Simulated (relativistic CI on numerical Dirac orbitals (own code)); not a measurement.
**Energy levels of Ac LXXII**

These numbers are calculated, not measured: Dirac-Coulomb-Breit CI, separate exchange-only KLI orbitals for each configuration, model QED (radiative potential, 1s self-energy scaled to tabulated hydrogen-like ionisation energies), unscaled Slater integrals (own radial code, finite nucleus).

CI space (outside the closed core [Ne]): 3s2.3p6, 3s2.3p5.3d, 3s.3p6.3d, 3s2.3p5.4s, 3s2.3p5.4p, 3s2.3p5.4d, 3s2.3p5.4f, 3s.3p6.4s, 3p6.3d2, 3p5.3d3, 3p5.3d2.4s, 3p5.3d2.4p, 3p5.3d2.4d, 3p5.3d2.4f, 3p6.3d.4s, 3p5.3d.4s2, 3p5.3d.4s.4p, 3p5.3d.4s.4d, 3p5.3d.4s.4f. Double excitations out of closed p, d and f shells are left out; levels of such configurations are missing from the list, as are those of other unlisted configurations, and high levels can miss mixing partners.

```
No.  Configuration  Term  J   E (eV)    %  Landé g  Lifetime (s)
  1        3s2.3p6    1S  0     0.00  100                       
  2     3s2.3p5.3d   3P°  0   302.35  100                       
  3     3s2.3p5.3d   3P°  1   318.05   63    1.119      5.18e-11
  4     3s2.3p5.3d   3F°  3   320.99   55    1.048      1.84e-01
  5     3s2.3p5.3d   3D°  2   326.82   53    1.052      2.46e-04
  6     3s2.3p5.3d   3F°  4   496.46  100    1.231      3.26e-08
  7     3s2.3p5.3d   1D°  2   503.88   47    1.192      2.79e-08
  8     3s2.3p5.3d   3D°  3   517.88   70    1.218      2.56e-08
  9     3s2.3p5.3d   1P°  1   555.53   57    1.005      4.30e-13
 10     3s2.3p5.3d   3F°  2  1170.70   74    0.746      1.73e-10
 11     3s2.3p5.3d   3D°  1  1218.30   46    0.820      6.21e-14
 12     3s2.3p5.3d   3P°  2  1357.68   46    1.266      1.71e-10
 13     3s2.3p5.3d   3F°  3  1364.00   43    1.091      1.67e-10
 14      3s.3p6.3d    3D  1  1468.16  100    0.481      4.29e-14
 15      3s.3p6.3d    3D  2  1477.42   67    1.089      4.21e-14
 16      3s.3p6.3d    3D  3  1652.51  100    1.314      4.25e-14
 17      3s.3p6.3d    1D  2  1670.67   67    1.038      4.31e-14
 18        3p6.3d2    3F  2  2957.19   71    0.764              
 19        3p6.3d2    3P  0  2989.84   66                       
 20        3p6.3d2    3F  3  3136.48  100    1.064              
 21        3p6.3d2    3P  2  3150.57   50    1.155              
 22        3p6.3d2    1G  4  3154.38   75    1.043              
 23        3p6.3d2    3P  1  3157.78  100    1.483              
 24    3p5.3d3(2D)   3D°  2  3264.94   28    1.067              
 25    3p5.3d3(4F)   5D°  1  3273.51   24    1.020              
 26    3p5.3d3(2D)   3P°  0  3277.27   50                       
 27    3p5.3d3(2D)   3F°  3  3277.87   25    1.045              
 28        3p6.3d2    3F  4  3326.29   75    1.170              
 29        3p6.3d2    1D  2  3338.79   48    1.191              
 30        3p6.3d2    1S  0  3370.96   66                       
 31    3p5.3d3(4F)   5F°  3  3431.92   38    1.248              
 32    3p5.3d3(4F)   5G°  4  3439.13   34    1.173              
 33    3p5.3d3(4P)   5S°  2  3441.47   24    1.415              
 34    3p5.3d3(4F)   5D°  2  3446.28   41    1.170              
 35    3p5.3d3(4F)   5D°  1  3447.79   40    0.978              
 36    3p5.3d3(2G)   3H°  6  3448.60   42    1.092              
 37    3p5.3d3(2F)   3G°  5  3449.23   33    1.125              
 38    3p5.3d3(4F)   3G°  3  3451.04   42    1.037              
 39    3p5.3d3(4F)   5D°  0  3451.14   40                       
 40    3p5.3d3(2G)   3F°  4  3451.84   28    1.047              
 41    3p5.3d3(4F)   3G°  4  3459.76   37    1.077              
 42    3p5.3d3(4P)   3D°  2  3462.49   33    1.198              
 43    3p5.3d3(2P)   3S°  1  3463.77   32    1.625              
 44    3p5.3d3(2G)   3G°  3  3464.45   26    1.117              
 45    3p5.3d3(2G)   1H°  5  3469.59   32    1.055
```

Energies count from the lowest computed level; ° marks odd parity; lifetimes are radiative, by E1, M1, E2, M2, E3 decay to levels of this space only; some are left blank where a channel outside the calculation adds to the decay or the decay crosses a small, uncertain gap. Percentages are summed over parent terms; the parents shown are those of the largest component, closed shells are left out there.

The mean weight of the leading LS term, summed over parents, in these 45 levels is 55 %, and that of the leading jj configuration (from the same eigenvectors) 99 %, so jj coupling describes them better and the LS labels are nominal.

At this charge energies of transitions that change n are usually good to better than 1 %, and those within a shell (Δn = 0) to a few per cent.

LS names give the leading component of a level, which can be under half, so a name can repeat, a term be missing and a line seem to break the LS rules.

Time and hardware: the calculation behind this took 1.7 s of wall time on one thread of Arm Neoverse V1. The host was shared, so the time is rough.
